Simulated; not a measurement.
Fractional charge and spin in the 6p shell of rutherfordium: the spin-up occupation runs from 2 to 3 and the spin-down occupation from 2 to 3; the fullest corner is Rf2+, [Hg] 5f14 7s2 6p(up 3, down 3). Calculated with a radial shooting solver on a logarithmic mesh with Libxc functionals: scalar-relativistic Kohn-Sham, LDA (Slater exchange, Perdew-Wang correlation), spin-polarised, spherical densities, point nucleus. Energy (eV) above the fullest corner. The planes named below are the two flat planes that join the four corners, with an edge along up + down = one added electron.

down \ up,2,2.25,2.5,2.75,3
2,131.839,112.248,93.541,75.708,58.742
2.25,112.248,93.585,75.796,58.871,42.803
2.5,93.541,75.796,58.914,42.888,27.706
2.75,75.708,58.871,42.888,27.748,13.442
3,58.742,42.803,27.706,13.442,0.000

Corners above the fullest one (they belong to Rf3+ and the next ion): (up 3, down 2) 58.742 eV, (up 2, down 3) 58.742 eV, (up 2, down 2) 131.84 eV. With half an added electron in each spin the energy lies 0.172 eV from the planes, and with half an added electron in spin up alone -1.750 eV. The planes are only a guide here: the flat-plane condition holds for ground states with one frontier orbital, while this shell lies below other occupied shells, so the corners above the fullest one are inner-hole states and not the ground states of those ions.

Time and hardware: 15 timed runs behind this needed 0.36 to 0.46 s of wall time each (median 0.38 s), on one thread of AMD EPYC 7R43. The hosts were shared with other jobs.
